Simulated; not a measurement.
One composition, many first guesses: Ge(Et)4. Multiplicity 1 throughout.

Start A:

```xyz
29

C     -0.1313    -1.0871     2.3913
C      0.2785     0.2359     1.7598
Ge     0.2785     0.2359    -0.2580
C      2.1740     0.2359    -0.9282
C      2.8890    -1.0838    -0.6787
C     -0.6742     1.8859    -0.9316
C     -1.4900     2.6185     0.1234
C     -0.6689    -1.4051    -0.9279
C     -2.1803    -1.2386    -0.9858
H     -1.1189    -1.3879     2.0505
H      0.5732    -1.8739     2.1288
H     -0.1574    -1.0004     3.4767
H     -0.4004     1.0205     2.0940
H      1.2729     0.5096     2.1101
H      2.7250     1.0463    -0.4514
H      2.1613     0.4481    -1.9982
H      2.9733    -1.2792     0.3882
H      2.3412    -1.9089    -1.1296
H      3.8926    -1.0683    -1.1023
H      0.0705     2.5665    -1.3450
H     -1.3269     1.5913    -1.7540
H     -0.8532     2.9441     0.9434
H     -1.9708     3.4975    -0.3044
H     -2.2653     1.9714     0.5280
H     -0.2870    -1.6478    -1.9203
H     -0.4156    -2.2436    -0.2785
H     -2.5766    -0.9986    -0.0014
H     -2.4518    -0.4324    -1.6644
H     -2.6616    -2.1518    -1.3345
```
Charge 0, spin multiplicity 1.

Level of theory: PBE/def2-SVP, restricted.

```json
[
 {"": "A", "start": "ligands placed rigidly round Ge3: tetrahedral", "first stationary point": "minimum", "final structure": "same bonds, tetrahedral; against E: another conformation, C–C–Ge–C torsions 43/56/65° against 57/58/62°", "point group": "C2", "ΔE (kcal/mol)": "1.1"},
 {"": "B", "start": "ligands placed rigidly round Ge3: trigonal monopyramidal", "first stationary point": "minimum", "final structure": "same bonds, tetrahedral; against E: another conformation, C–C–Ge–C torsions 42/57/64° against 57/58/62°", "point group": "C2", "ΔE (kcal/mol)": "1.1"},
 {"": "C", "start": "ligands placed rigidly round Ge3: square planar", "first stationary point": "minimum", "final structure": "same bonds, tetrahedral; against E: another conformation, C–C–Ge–C torsions 43/55/58/60/65° against 57/58/62°", "point group": "C1", "ΔE (kcal/mol)": "0.5"},
 {"": "D", "start": "ligands placed rigidly round Ge3: seesaw", "first stationary point": "very flat minimum", "final structure": "same bonds, tetrahedral; against E: another conformation or arrangement", "point group": "C1", "ΔE (kcal/mol)": "0.5"},
 {"": "E", "start": "reference geometry (rough xTB geometry)", "first stationary point": "minimum", "final structure": "same bonds, tetrahedral", "point group": "S4", "ΔE (kcal/mol)": "0.0"}
]
```

ΔE is the electronic energy of the final structure above the lowest one found. Bonds are judged by distance (1.2 times the sum of covalent radii, 1.32 for bridging hydrogen, 1.5 where pieces are held stiffly; atoms across a flat four-ring of two O, N, S or halogen bridges, and doubly bridged s-block atoms, are not joined). A few starts can't show that the lowest structure is among them.
